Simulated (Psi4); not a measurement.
H$_{5}$Si$_{2}$, charge +1, singlet, geometry from GFN2-xTB (a state made from the parent by changing its charge).

Here is a job for Psi4.
```
memory 2 GB

molecule mol {
1 1
Si    1.201311   -0.115443    0.008216
Si   -1.171440    0.111398   -0.008236
H     2.214478    0.944732   -0.055170
H     2.013209   -1.336581    0.087656
H    -1.608172   -0.390572    1.297832
H    -1.413115    1.546896   -0.193784
H    -1.624592   -0.707854   -1.136251
}

set {
  basis 6-31g*
  reference rks
  scf_type pk
  puream true
  d_convergence 1e-8
  dft_radial_points 99
  dft_spherical_points 590
}

energy('b97m-v')
print_variables()
```

**Question.** What does this run give for the total energy, number of basis functions, nuclear repulsion energy?

**Answer.** 
```yaml
total_energy: -581.4545 Eh
number_of_basis_functions: 46
nuclear_repulsion_energy: 81.8179 Eh
```
